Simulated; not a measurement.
Reactions of CH5FO2Si, SMILES `C[Si](O)(O)F`.

Calculated with an electronic-structure code (gas phase, PBE0-D4/def2-TZVP geometries, no zero-point term in ΔE). CCSD(T)/CBS adds triple-zeta CCSD(T) − MP2 to the extrapolated MP2 energy (def2 sets, frozen cores). Small cases extrapolate CCSD(T) itself. Functionals use def2-TZVPP. B3LYP here is the variant with VWN-RPA as its local correlation; programs differ in this. No spin–orbit coupling; open shells (•) take unrestricted orbitals. Spin–orbit coupling would lower the free atoms: a little for C, F, O, Si. Elements past krypton have def2 core potentials. Bonds to Te are less sure, by a few kJ/mol each and by 10 to 20 or more in all where they break to atoms, as the def2 sets lack core-valence functions. Each species was taken in one conformer, which may not be the lowest.

```tsv
reaction	PBE0-D4 (eV)	B3LYP-D4 (eV)	CCSD(T)/CBS(def2) (eV)
`C[Si](O)(O)F` → `[CH3]`• + `O[Si](O)F`•	4.35	4.28	4.51
`C[Si](O)(O)F` → `OCO[SiH2]F`	2.86	2.82	2.95
`C[Si](O)(O)F` → `[CH2]` (triplet) + `O[SiH](O)F`	5.07	5.00	5.06
`C[Si](O)(O)F` → `[OH]`• + `C[Si](O)F`•	5.86	5.86	6.16
`C[Si](O)(O)F` → `CF` + `O[Si]O`	4.16	4.00	4.25
`C[Si](O)(O)F` → `O[SiH](O)CF`	2.91	2.90	3.01
`C[Si](O)(O)F` → C• + F• + 5 H• + 2 O• + Si•	42.04	42.21	42.70
`C[Si](O)(O)F` + `BO[SiH](F)C=C` → `C=C[Si](C)(O)F` + `BO[SiH](O)F`	0.05	0.05	0.05
`C[Si](O)(O)F` + H₂Te → `C[Si](O)(F)[TeH]` + H₂O	0.53	0.64	0.58
`C[Si](O)(O)F` + `C[SiH](O)O` → `C[SiH](O)O[Si](C)(O)O` + H–F	0.30	0.29	0.28
```

Largest T1 diagnostic: 0.015, for `O[Si]O`.

Extrapolated directly: `C[Si](O)(O)F` → `[CH2]` (triplet) + `O[SiH](O)F`; `C[Si](O)(O)F` → `CF` + `O[Si]O`; `C[Si](O)(O)F` → C• + F• + 5 H• + 2 O• + Si•.

Wall times of runs on species here (2 to 18 atoms): PBE0-D4/def2-TZVPP single point (20 runs), 0.15 to 6.5 s each on 2 to 4 threads, plus one NVIDIA H100 GPU for 2 of the runs; PBE0-D4/def2-TZVP relaxation (20 runs), 0.76 to 66 s each on 2 to 4 threads, plus one NVIDIA H100 GPU for 3 of the runs. They ran on various AMD EPYC and Arm Neoverse processors (where recorded). Some hosts and some GPUs were shared, so the times are rough. The program was a development build.
